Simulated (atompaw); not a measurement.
# Before and after: PAW (atompaw) potential for Cm

```
Element                 : Cm
Generator               : atompaw 4.2.0.5
Type                    : PAW
Functional              : PBE
Relativity              : scalar-relativistic
Frozen core             : [Xe] 4f14 5d10
Valence charge          : 18
Reference configuration : 5f7 6s2 6p6 6d1 7s2 7p0
Partial waves           : 6s (bound): rc 2.50 bohr; 7s (bound): rc 3.00 bohr; 6p (bound): rc 2.90 bohr; 7p (bound, empty): rc 2.80 bohr; 6d (bound): rc 3.00 bohr; 6d channel at 0.65 Ry: rc 3.00 bohr; 5f (bound): rc 0.90 bohr; 5f channel at 0.15 Ry: rc 0.90 bohr
Local potential         : troulliermartins scheme with l = 4 at 0 Ry, radius 2.80 bohr
Core correction         : smooth core density matched at 2.65 bohr
Augmentation charge     : gaussian compensation charge, radius 3.00 bohr; PAW radius 3.00 bohr; waves and projectors: custom rrkj gramschmidtortho
```

All-electron outer shells of the reference configuration (PBE, scalar-relativistic, ld1.x):

```tsv
shell	level (eV)	outermost node (bohr)	outermost maximum (bohr)
5p	-247.49	0.38	0.65
5d	-121.04	0.40	0.73
6s	-56.05	0.72	1.23
6p	-25.95	0.82	1.49
5f	-6.80	0.40	0.91
7s	-4.53	1.60	3.23
6d	-2.01	0.98	2.25
7p	-1.11	2.06	4.82
```

Change: wave 6s (bound): rc 2.50 bohr becomes 6s (bound): rc 1.70 bohr.

Cutoffs: the cutoffs (Ry, on a coarse ladder) from which the occupation-weighted sum of valence levels, in a spherical-Bessel basis at the reference potential, stays within 10 and 1 mRy of its value at 400 Ry; they do not see the model core or the augmentation charge, which bear on the density cutoff.

Question: What does the change do?

Answer: The potential gets neither clearly harder nor softer (180 Ry and 300 Ry → 180 Ry and 300 Ry); the f channel sets the loose cutoff, while the largest relative change is in s, which becomes harder; neither file shows a bound ghost.

```tsv
quantity	base	changed
cutoff, loose	180 Ry	180 Ry
cutoff, tight	300 Ry	300 Ry
loose cutoff by channel (10 mRy a level)	s 8 Ry, p 8 Ry, d 8 Ry, f 160 Ry	s 15 Ry, p 8 Ry, d 8 Ry, f 160 Ry
bound ghosts	none	none
s: phases at 3.02 bohr within 0.05 rad from the reference energy up to (Ry; the scan ends near 5)	1.4	2.0
p: phases at 3.02 bohr within 0.05 rad from the reference energy up to (Ry; the scan ends near 5)	to the end of the scan	to the end of the scan
d: phases at 3.02 bohr within 0.05 rad from the reference energy up to (Ry; the scan ends near 5)	2.6	2.6
f: phases at 3.02 bohr within 0.05 rad from the reference energy up to (Ry; the scan ends near 5)	to the end of the scan	to the end of the scan
lowest overlap eigenvalue by channel	s 0.38, p 0.06, d 0.69, f 0.99	s 0.31, p 0.06, d 0.69, f 0.99
```

 The cutoffs see the waves, projectors and local potential, not the compensation charge or the core.

Cost: two timed runs behind this took 10 s of wall time each, on one thread (processor not recorded).
